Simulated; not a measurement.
A nudged elastic band was laid between two geometries of H₃NS₂Si (7 atoms, charge 0, multiplicity 1).

The calculation used an electronic-structure code, UKS PBE-D4/def2-SVP.

| Quantity | Value |
| --- | --- |
| movable images | 5 |
| climbing image | yes |
| spring | 5.0 eV/Å² |
| optimiser | quadratic models (default) |
| start path | through a guess of the saddle point |
| force threshold | 0.05 eV/Å |
| iteration limit | 60 |
| end points | relaxed |

Image 0:

```xyz
7
Properties=species:S:1:pos:R:3
N -0.821 0.831 -0.341
Si 0.524 -0.194 -0.067
S 0.841 -1.278 1.748
S 0.241 -2.297 -0.156
H -0.694 1.821 -0.555
H -1.748 0.618 0.032
H 1.718 0.431 -0.708
```

Image 6:

```xyz
7
Properties=species:S:1:pos:R:3
N -1.209 0.970 -0.389
Si 0.297 0.362 -1.007
S 1.493 -0.850 1.201
S 0.144 -1.744 -0.163
H -1.458 1.960 -0.480
H -1.883 0.445 0.180
H 2.678 -1.211 0.612
```

What changes between the two ends?

Bonds broken: Si2–H7. Bonds formed: S3–H7.

What energy profile does the band end with?

The forces met the threshold. The highest image is number 2 of 0 to 6, 1.52 eV above the first end and 0.67 eV above the last; the last end lies 0.86 eV above the first. A vibrational analysis at the climbing image gives one clearly imaginary mode, 689i cm⁻¹: a first-order saddle point. The orbitals stay closed-shell, which can raise the energy where a bond breaks towards radicals; this wasn't checked here.

```tsv
image	path coordinate (Å)	energy (eV)	Si2–H7 (Å)	S3–H7 (Å)
0	0.00	0.00	1.49	3.12
1	0.68	0.66	1.47	2.49
2	1.36	1.52	1.60	1.87
3	1.87	1.24	2.04	1.44
4	2.37	1.08	2.50	1.38
5	2.88	0.92	2.91	1.37
6	3.38	0.86	3.28	1.37
```

What is the geometry of the highest image?


```xyz
7
Properties=species:S:1:pos:R:3
N -0.941 0.888 -0.391
Si 0.423 -0.114 -0.695
S 1.334 -1.166 1.436
S 0.113 -2.135 -0.002
H -0.929 1.897 -0.557
H -1.774 0.566 0.109
H 1.835 -0.005 0.055
```

What are the harmonic wavenumbers there?

689i, 136, 213, 269, 317, 361, 447, 534, 689, 779, 860, 1451, 1708, 3480, 3596 cm⁻¹.

The run took 74 s on 2 threads of Intel(R) Xeon(R) 6975P-C (Granite Rapids) (shared host), peak memory 0.19 GiB.
